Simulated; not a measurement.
A set of 12 reactions (group exchange), with CCSD(T)/CBS values in kJ/mol:

```
                                                                         reaction     ΔE
                                    `CC(C)Cl` + `N[SiH3]` → `CC(Cl)[SiH2]N` + CH₄  -34.6
                                       `N[SiH](Cl)Br` + CH₄ → `C[SiH](N)Br` + HCl   95.9
                              `B[SiH2]N=C` + `O[SiH3]` → `C=N[SiH2][SiH2]O` + BH₃  -12.2
`C=[C](F)[GeH2][CH3]` + `C[SiH2]OC(F)F` → `C[SiH2][O][GeH2][CH3]` + `C=C(F)C(F)F`  -55.2
                            `[CH3][GeH2][C]#N` + `C#N` → `N#[C][GeH2][C]#N` + CH₄  -16.7
                `[O]=[W](=[O])([OH])[F]` + CH₄ → `[CH3][W](=[O])(=[O])[OH]` + H–F  121.4
                                      `CCB(C)F` + `CCOC=O` → `CCOB(C)F` + `CCC=O`  -90.1
                        `CC[O][GeH]([F])[F]` + CH₄ → `CC[O][GeH]([CH3])[F]` + H–F   64.6
                          `C[B]([GeH3])[SeH]` + `CF` → `C[SeH]` + `C[B](F)[GeH3]`  -91.7
           `[SiH3][SiH]1BC1` + `OC(F)[SiH3]` → `OC(F)[SiH2][SiH3]` + `B1C[SiH2]1`   10.3
                          `O[SiH2][Se][SiH3]` + `BN` → `NB[Se][SiH3]` + `O[SiH3]`   17.9
      `[F][InH][SeH]` + `[CH3][AlH][CH3]` → `[CH3][Al]([CH3])[SeH]` + `[F][InH2]`  -21.2
```

Computed with an electronic-structure code on PBE0-D4/def2-TZVP structures; ΔE is electronic, products minus reactants. CCSD(T)/CBS is the MP2 limit (def2-TZVPP, def2-QZVPP) plus CCSD(T) − MP2 in def2-TZVPP, frozen cores. This one scheme is used for every species. DFT in def2-TZVPP. B3LYP here is the variant with VWN-RPA as its local correlation; programs differ in this. Elements past krypton have def2 core potentials. For Br, Ge, In, Se, W outer-core shells are correlated without core-valence functions, which leaves a few kJ/mol of doubt a bond. Scalar relativity is left out up to krypton. Each species was taken in one conformer, which may not be the lowest.

Question: Give the mean, mean absolute and largest difference (level minus CCSD(T)/CBS, kJ/mol) for: r2SCAN-D4, PBE0-D4, B3LYP-D4, ωB97X-V, ωB97M-V, r2SCAN, PBE0, B3LYP, HF/def2-TZVPP, MP2/def2-TZVPP, SCS-MP2/def2-TZVPP, CCSD/def2-TZVPP, CCSD(T)/def2-TZVPP, HF/CBS(def2). (Best estimate.)

Answer: the program gave:
```tsv
level	mean	mean absolute	largest
r2SCAN-D4	3.9	6.2	25.2
PBE0-D4	1.7	3.6	9.9
B3LYP-D4	2.0	4.6	18.9
ωB97X-V	2.8	4.8	20.0
ωB97M-V	1.7	4.5	14.6
r2SCAN	4.3	6.2	26.2
PBE0	2.8	3.7	13.2
B3LYP	3.7	6.7	25.1
HF/def2-TZVPP	4.2	10.5	30.1
MP2/def2-TZVPP	-0.1	2.3	-5.0
SCS-MP2/def2-TZVPP	0.7	4.2	11.4
CCSD/def2-TZVPP	-0.3	3.4	7.8
CCSD(T)/def2-TZVPP	-0.2	2.6	6.1
HF/CBS(def2)	4.3	11.2	32.9
```

The largest T1 diagnostic in the set is 0.023, for `[CH3][W](=[O])(=[O])[OH]` (customary mark 0.02).

CCSD(T)/CBS is a level of theory with its own doubt, and the functionals carry their triple-zeta basis error, so these figures describe this set and don't rank the functionals.

Wall-clock times of runs on species here (2 to 15 atoms): PBE0-D4/def2-TZVPP single point (42 runs), 0.15 to 17 s each on 2 to 4 threads, plus one NVIDIA H100 GPU for 4 of the runs; wB97X-V/def2-TZVPP single point (42 runs), 0.4 to 19 s each on 2 to 4 threads, plus one NVIDIA H100 GPU for 4 of the runs; MP2/def2-QZVPP single point (32 runs), 3.9 to 48 s each on 2 to 4 threads, plus one NVIDIA H100 GPU for 4 of the runs; PBE0-D4/def2-TZVP vibrational analysis (31 runs), 1.2 s to 4.5 min each on 2 to 4 threads, plus one NVIDIA H100 GPU for one of the runs. They ran on various AMD EPYC, Arm Neoverse and Intel Xeon processors (where recorded). Some hosts and some GPUs were shared, and the program was a development build.
